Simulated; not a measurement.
C₄H₉O, doublet, at a GFN2-xTB geometry.

The program was given this input:
Input:
```yaml
crystal:
  periodic: [false, false, false]
  atoms:
    - {symbol: C, position_ang: [1.10185095, 0.08952401, -1.00660030]}
    - {symbol: C, position_ang: [0.01772599, -0.03721019, 0.14273398]}
    - {symbol: C, position_ang: [-1.00138603, -1.09986115, -0.33556832]}
    - {symbol: C, position_ang: [-0.65591332, 1.35163878, 0.26062417]}
    - {symbol: O, position_ang: [0.67474315, -0.39270925, 1.22380168]}
    - {symbol: H, position_ang: [0.60190441, 0.38294788, -1.92343626]}
    - {symbol: H, position_ang: [1.83273200, 0.83483806, -0.71033671]}
    - {symbol: H, position_ang: [1.59232464, -0.87111037, -1.12521481]}
    - {symbol: H, position_ang: [-1.45005469, -0.80729159, -1.28040919]}
    - {symbol: H, position_ang: [-1.77800021, -1.19526956, 0.41962203]}
    - {symbol: H, position_ang: [-0.51269828, -2.06411339, -0.44549336]}
    - {symbol: H, position_ang: [0.07364055, 2.09659039, 0.56636893]}
    - {symbol: H, position_ang: [-1.10446738, 1.64502156, -0.68401894]}
    - {symbol: H, position_ang: [-1.42699176, 1.29551237, 1.02536770]}
basis:
  gaussian:
    orbitals: def2-SV_P_.json
    fitting: {mean_field: cc-pVTZ-JKFIT, correlation: cc-pVTZ-RIFIT}
magnetization: {spin_polarized: true, initial_magnetization: 1}
correlation: {method: ccsd}
```
The basis file holds def2-SV(P) in the JSON format of the Basis Set Exchange.

Q: What does this run give for the SCF-reference <S^2>, T1 diagnostic, MP2 correlation energy, total energy, coupled-cluster correlation energy (without the perturbative part), number of basis functions?

A: 
The SCF-reference <S^2> is 0.760 and the T1 diagnostic comes out as 0.016. The MP2 correlation energy comes out as -0.6546 Eh and the total energy is -232.0512 Eh. The coupled-cluster correlation energy (without the perturbative part) is -0.7199 Eh and the number of basis functions comes out as 88.
